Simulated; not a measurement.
Reactions of `CC1=C([SiH3])[Se]1`.

Computed with an electronic-structure code on PBE0-D4/def2-TZVP structures; ΔE is electronic, products minus reactants. CCSD(T)/CBS is the MP2 limit (def2-TZVPP, def2-QZVPP) plus CCSD(T) − MP2 in def2-TZVPP, frozen cores. This one scheme is used for every species, atoms too. Functionals use def2-TZVPP. B3LYP here is the variant with VWN-RPA as its local correlation; programs differ in this. No spin–orbit coupling; open shells (•) take unrestricted orbitals. Spin–orbit coupling would lower the free atoms: a little for C, Si; clearly for Se. Bonds to Se are less sure, by a few kJ/mol each and by 10 to 20 or more in all where they break to atoms, as the def2 sets lack core-valence functions. Scalar relativity is left out up to krypton. Each species was taken in one conformer, which may not be the lowest.

| reaction | CCSD(T)/CBS(def2) (kJ/mol) |
| --- | --- |
| `CC1=C([SiH3])[Se]1` + `OC[SiH2]O` → `OC[SiH2]O[SiH3]` + `CC1=C[Se]1` | ? |
| `CC1=C([SiH3])[Se]1` → `CC1=C[Se]1` + `[SiH2]` | 276 |
| `CC1=C([SiH3])[Se]1` + `C[SiH2][NH][AlH2]` → `C[SiH]([SiH3])[NH][AlH2]` + `CC1=C[Se]1` | 44 |
| `CC1=C([SiH3])[Se]1` → `[Se]=C1C[SiH2]C1` | ? |
| `CC1=C([SiH3])[Se]1` + `OBN[SiH3]` → `OBN([SiH3])[SiH3]` + `CC1=C[Se]1` | -8 |
| `CC1=C([SiH3])[Se]1` → 3 C• + 6 H• + Se• + Si• | 4008 |
| `CC1=C([SiH3])[Se]1` + H₂ → `CC1=C[Se]1` + SiH₄ | ? |
| `CC1=C([SiH3])[Se]1` + `OCS` → `[SiH3]OCS` + `CC1=C[Se]1` | -47 |
| `CC1=C([SiH3])[Se]1` → `[SiH3]/C=C1\C[Se]1` | -35 |
| `CC1=C([SiH3])[Se]1` + `C=NC` → `C=NC[SiH3]` + `CC1=C[Se]1` | 50 |

(1) Fill in the missing values. (Estimate.)

Largest T1 diagnostic: 0.016, for `[Se]=C1C[SiH2]C1`.

Answers

(1) The calculation gave: `CC1=C([SiH3])[Se]1` + `OC[SiH2]O` → `OC[SiH2]O[SiH3]` + `CC1=C[Se]1`: -69.2 kJ/mol; `CC1=C([SiH3])[Se]1` → `[Se]=C1C[SiH2]C1`: -84.1 kJ/mol; `CC1=C([SiH3])[Se]1` + H₂ → `CC1=C[Se]1` + SiH₄: +20.3 kJ/mol.

Wall times of runs on species here (2 to 15 atoms): CCSD(T)/def2-QZVPP single point (3 runs), 0.15 to 12 s each on 2 threads; CCSD(T)/def2-TZVPP single point (17 runs), 0.1 s to 7.4 min each on 2 to 4 threads, plus one NVIDIA H100 GPU for one of the runs. They ran on various AMD EPYC, Arm Neoverse and Intel Xeon processors (where recorded). Some hosts and some GPUs were shared with other jobs. The program was a development build.
